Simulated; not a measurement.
Species: Ni+. Configuration: [Ar] 3d9 (the NIST ground configuration).

Calculated with a radial shooting solver on a logarithmic mesh with Libxc functionals: non-relativistic Kohn-Sham, PW91, spin-unpolarised, spherical densities, point nucleus.

Energy parts (eV):
| part | energy |
|---|---|
| total | -41038.944 |
| kinetic | 41007.746 |
| electron-nucleus | -97851.781 |
| Hartree | 17523.512 |
| exchange-correlation | -1718.421 |

Orbitals (lengths in bohr, moments of r in powers of bohr; <r^-3> diverges for s and p1/2; r(max) is where P^2 peaks; r(90%) holds 90 % of the orbital's charge):
| orbital | occ. | eigenvalue (eV) | <r^-3> | r(90%) | r(max) |
|---|---|---|---|---|---|
| 1s | 2 | -8127.016 | - | 0.0976 | 0.03614 |
| 2s | 2 | -965.2723 | - | 0.384 | 0.2076 |
| 2p | 6 | -843.2258 | 598.4 | 0.354 | 0.1660 |
| 3s | 2 | -111.1014 | - | 1.13 | 0.6486 |
| 3p | 6 | -73.9608 | 74.44 | 1.22 | 0.6519 |
| 3d | 9 | -13.1348 | 6.510 | 1.92 | 0.6365 |

The highest occupied level is 3d at -13.135 eV. The electron density at the nucleus is 1.495e+04 e/bohr^3. Summed over all electrons, <r^2> = 20.33 bohr^2, which gives a Langevin (diamagnetic) susceptibility term of -16.1 x 10^-6 cm^3/mol. For comparison, the ionisation energy in NIST's Atomic Spectra Database is 18.169 eV (measured). In exact Kohn-Sham theory the highest level is minus the ionisation energy, but local and semilocal functionals leave it too shallow, through self-interaction and a potential that decays too fast; potentials with the right tail come closer. Virial ratio -V/T = 2.00076.

Beside tabulated values, note that spin-unpolarised runs miss the spin-polarisation part of the exchange energy of open shells.

Time and hardware: the run behind this took 0.11 s of wall time on one thread (processor not recorded).
